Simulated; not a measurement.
`BC(F)C[SiH3]` + `[AsH3]` → `[SiH3][AsH2]` + `BC(C)F` at 600 K and 1 bar (ligand exchange at the Si–C bond).

Isolated molecules relaxed with PBE0-D4/def2-TZVP; ΔE leaves out vibrations. CCSD(T)/CBS is the MP2 limit (def2-TZVPP, def2-QZVPP) plus CCSD(T) − MP2 in def2-TZVPP, frozen cores. For As outer-core shells are correlated without core-valence functions, which leaves a few kJ/mol of doubt a bond. Scalar relativity is left out up to krypton. Each species was taken in one conformer, which may not be the lowest.

| species | CCSD(T)/CBS energy (Eh) | H − E (kJ/mol) | S (J/(mol·K)) |
| --- | --- | --- | --- |
| `BC(F)C[SiH3]` | -494.54718 | 314.1 | 459.1 |
| `[AsH3]` | -2236.79077 | 81.6 | 254.3 |
| `[SiH3][AsH2]` | -2527.08228 | 148.3 | 356.1 |
| `BC(C)F` | -204.26990 | 254.0 | 375.2 |

H − E and S are ideal-gas, rigid-rotor, harmonic terms from PBE0-D4/def2-TZVP, for one conformer and one mirror image of each species. 1 Eh = 2625.50 kJ/mol, R = 8.31446 J/(mol·K).

Question: By hand: ΔE, ΔH, ΔS and ΔG.

Answer: ΔE = (-2527.08228) + (-204.26990) − (-494.54718) − (-2236.79077) = -0.01423 Eh = -37.4 kJ/mol. Δ(H − E) = 148.3 + 254.0 − 314.1 − 81.6 = 6.6, so ΔH = -30.8 kJ/mol. ΔS = 356.1 + 375.2 − 459.1 − 254.3 = 17.9 J/(mol·K). ΔG = -30.8 − 600 × (17.9)/1000 = -41.5 kJ/mol.

Question: By hand: the equilibrium constant, and the temperature at which ΔG would vanish if ΔH and ΔS stayed fixed.

Answer: log₁₀ K = −ΔG/(RT ln 10) = 3.6. ΔH and −TΔS have one sign here, so there is no such temperature.

TΔS isn't small against ΔH here. A doubt of 5 kJ/mol in ΔE shifts log₁₀ K by 0.4 here. Other conformers and mirror images would add mixing entropy, several J/(mol·K) or more a flexible species. Modes under 60 cm⁻¹, often nearly free rotors, make the harmonic entropy too high. These are equilibria of isolated gas molecules and say nothing of rates. Largest T1 diagnostic: 0.012 (customary marks: 0.02 for closed shells, 0.045 for open ones).

Wall times of runs on species here (4 to 13 atoms): PBE0-D4/def2-TZVPP single point (4 runs), 0.35 to 6.5 s each on 2 to 4 threads; MP2/def2-QZVPP single point (3 runs), 6.5 to 49 s each on 2 to 4 threads; PBE0-D4/def2-TZVP relaxation (4 runs), 1.4 to 96 s each on 2 to 4 threads; CCSD(T)/def2-TZVPP single point (4 runs), 0.95 s to 6.1 min each on 2 to 4 threads; PBE0-D4/def2-TZVP vibrational analysis (4 runs), 4.7 s to 5.4 min each on 2 to 4 threads; CCSD(T)/def2-QZVPP single point, 2.5 min on 2 threads. They ran on Arm Neoverse V1 or Arm Neoverse V2 (where recorded). Some hosts were shared, and the program was a development build.
